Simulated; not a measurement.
PTCDA, `O=C1OC(=O)c2ccc3c4ccc5c6c(ccc(c7ccc1c2c73)c64)C(=O)OC5=O`, relaxed as a singlet with RKS PBE-D4/def2-SVP, starting from the GFN2-xTB geometry. Force threshold 0.03 eV/Å.

Single mean-field runs in def2-SVP are fitted with def2-universal-jkfit.

Start:

| atom | x (Å) | y (Å) | z (Å) |
| --- | --- | --- | --- |
| O1 | -4.218 | 3.465 | 2.738 |
| C2 | -3.322 | 3.445 | 1.941 |
| O3 | -2.993 | 4.605 | 1.297 |
| C4 | -2.006 | 4.744 | 0.362 |
| O5 | -1.829 | 5.823 | -0.129 |
| C6 | -1.224 | 3.544 | 0.025 |
| C7 | -0.211 | 3.621 | -0.912 |
| C8 | 0.529 | 2.493 | -1.233 |
| C9 | 0.288 | 1.259 | -0.638 |
| C10 | 1.059 | 0.071 | -0.973 |
| C11 | 2.087 | 0.095 | -1.910 |
| C12 | 2.820 | -1.040 | -2.225 |
| C13 | 2.542 | -2.242 | -1.604 |
| C14 | 1.507 | -2.313 | -0.649 |
| C15 | 1.228 | -3.544 | -0.022 |
| C16 | 0.215 | -3.622 | 0.914 |
| C17 | -0.526 | -2.494 | 1.238 |
| C18 | -0.285 | -1.259 | 0.644 |
| C19 | -1.059 | -0.072 | 0.976 |
| C20 | -2.093 | -0.096 | 1.907 |
| C21 | -2.827 | 1.039 | 2.220 |
| C22 | -2.542 | 2.243 | 1.604 |
| C23 | -1.504 | 2.313 | 0.653 |
| C24 | -0.751 | 1.155 | 0.327 |
| C25 | 0.753 | -1.155 | -0.322 |
| C26 | 2.010 | -4.743 | -0.362 |
| O27 | 1.831 | -5.824 | 0.125 |
| O28 | 2.998 | -4.602 | -1.295 |
| C29 | 3.323 | -3.442 | -1.940 |
| O30 | 4.218 | -3.461 | -2.739 |
| H31 | -0.011 | 4.570 | -1.385 |
| H32 | 1.309 | 2.599 | -1.968 |
| H33 | 2.339 | 1.010 | -2.419 |
| H34 | 3.614 | -1.003 | -2.956 |
| H35 | 0.013 | -4.572 | 1.385 |
| H36 | -1.306 | -2.600 | 1.972 |
| H37 | -2.350 | -1.011 | 2.412 |
| H38 | -3.626 | 1.001 | 2.944 |

```tsv
step	energy (eV)	largest force component (eV/Å)	SCF passes
1	-37235.0560	0.765	23
2	-37235.2935	0.368	22
3	-37235.3165	0.215	23
4	-37235.3195	0.029	22
```

Force components are those of the run's own axes.

End:

```xyz
38

O    -4.263    3.494    2.769
C    -3.360    3.470    1.965
O    -3.029    4.652    1.308
C    -2.021    4.794    0.359
O    -1.844    5.885   -0.132
C    -1.239    3.580    0.025
C    -0.215    3.658   -0.920
C     0.534    2.519   -1.247
C     0.289    1.270   -0.646
C     1.068    0.072   -0.983
C     2.110    0.096   -1.929
C     2.850   -1.052   -2.246
C     2.567   -2.267   -1.620
C     1.523   -2.339   -0.658
C     1.240   -3.579   -0.024
C     0.217   -3.658    0.921
C    -0.533   -2.518    1.248
C    -0.288   -1.270    0.647
C    -1.069   -0.072    0.983
C    -2.112   -0.097    1.927
C    -2.852    1.052    2.244
C    -2.568    2.267    1.619
C    -1.523    2.339    0.658
C    -0.761    1.168    0.328
C     0.761   -1.168   -0.329
C     2.022   -4.794   -0.357
O     1.846   -5.885    0.134
O     3.029   -4.651   -1.308
C     3.360   -3.470   -1.966
O     4.262   -3.495   -2.771
H    -0.013    4.629   -1.396
H     1.331    2.620   -1.995
H     2.363    1.033   -2.443
H     3.663   -1.020   -2.987
H     0.016   -4.628    1.399
H    -1.329   -2.620    1.997
H    -2.365   -1.034    2.440
H    -3.665    1.019    2.984
```

By distances, no bond broke or formed. The bond that changes most is O28–C29, from 1.37 to 1.39 Å (atoms count from 1).

No frequencies were taken in this run, so the end may be a saddle point.

It took 19 s on 2 threads of AMD EPYC 7R13 on a shared host and a share (18 GiB) of an NVIDIA H100 80GB HBM3, peak host memory 0.91 GiB.
